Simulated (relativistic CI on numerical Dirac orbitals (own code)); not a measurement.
# Fr86+: computed level list

Computed by Dirac equation for one electron, model QED (radiative potential, 1s self-energy scaled to tabulated hydrogen-like ionisation energies) (own radial code, finite nucleus).

CI space: 1s, 2s, 2p, 3s, 3p, 3d, 4s, 4p, 4d, 4f, 5s, 5p, 5d, 5f, 5g, 6s, 6p, 6d. Levels of other configurations are missing.

The lowest level is 1s 2S_1/2, with 100 % of that term; Hund's rules for 1s give 2S with J = 1/2, in agreement.

| No. | Configuration | Term | J | E (eV) | % | Landé g | Lifetime (s) |
| --- | --- | --- | --- | --- | --- | --- | --- |
| 1 | 1s | 2S | 1/2 | 0 | 100 | 1.700 |  |
| 2 | 2p | 2P° | 1/2 | 85943 | 100 | 0.588 | 2.66e-17 |
| 3 | 2s | 2S | 1/2 | 85996 | 100 | 1.924 |  |
| 4 | 2p | 2P° | 3/2 | 89437 | 100 | 1.279 | 3.11e-17 |
| 5 | 3p | 2P° | 1/2 | 102969 | 100 | 0.632 | 9.65e-17 |
| 6 | 3s | 2S | 1/2 | 102985 | 100 | 1.969 | 1.24e-15 |
| 7 | 3d | 2D | 3/2 | 104009 | 100 | 0.775 | 2.22e-16 |
| 8 | 3p | 2P° | 3/2 | 104011 | 100 | 1.309 | 9.82e-17 |
| 9 | 3d | 2D | 5/2 | 104285 | 100 | 1.177 | 2.60e-16 |
| 10 | 4p | 2P° | 1/2 | 108773 | 100 | 0.647 | 2.35e-16 |
| 11 | 4s | 2S | 1/2 | 108780 | 100 | 1.984 | 1.92e-15 |
| 12 | 4d | 2D | 3/2 | 109207 | 100 | 0.786 | 5.01e-16 |
| 13 | 4p | 2P° | 3/2 | 109208 | 100 | 1.320 | 2.27e-16 |
| 14 | 4f | 2F° | 5/2 | 109324 | 100 | 0.844 | 1.17e-15 |
| 15 | 4d | 2D | 5/2 | 109324 | 100 | 1.187 | 5.91e-16 |
| 16 | 4f | 2F° | 7/2 | 109380 | 100 | 1.130 | 1.23e-15 |
| 17 | 5p | 2P° | 1/2 | 111396 | 100 | 0.654 | 4.64e-16 |
| 18 | 5s | 2S | 1/2 | 111399 | 100 | 1.991 | 3.14e-15 |
| 19 | 5d | 2D | 3/2 | 111616 | 100 | 0.791 | 9.52e-16 |
| 20 | 5p | 2P° | 3/2 | 111616 | 100 | 1.325 | 4.37e-16 |
| 21 | 5f | 2F° | 5/2 | 111676 | 100 | 0.848 | 2.23e-15 |
| 22 | 5d | 2D | 5/2 | 111676 | 100 | 1.192 | 1.13e-15 |
| 23 | 5g | 2G | 7/2 | 111705 | 100 | 0.880 | 3.93e-15 |
| 24 | 5f | 2F° | 7/2 | 111705 | 100 | 1.135 | 2.35e-15 |
| 25 | 5g | 2G | 9/2 | 111721 | 100 | 1.103 | 4.02e-15 |
| 26 | 6p | 2P° | 1/2 | 112795 | 100 | 0.658 | 8.09e-16 |
| 27 | 6s | 2S | 1/2 | 112797 | 100 | 1.994 | 4.94e-15 |
| 28 | 6d | 2D | 3/2 | 112921 | 100 | 0.793 | 1.62e-15 |
| 29 | 6p | 2P° | 3/2 | 112921 | 100 | 1.328 | 7.49e-16 |
| 30 | 6d | 2D | 5/2 | 112956 | 100 | 1.195 | 1.92e-15 |

Energies count from the lowest computed level; ° marks odd parity; lifetimes are radiative, by E1, M1, E2, M2 decay to levels of this space only; some are left blank where a channel outside the calculation adds to the decay or the decay crosses a small, uncertain gap.

A run of the calculation behind this took 1.3 s (wall time) on one thread (processor not recorded).
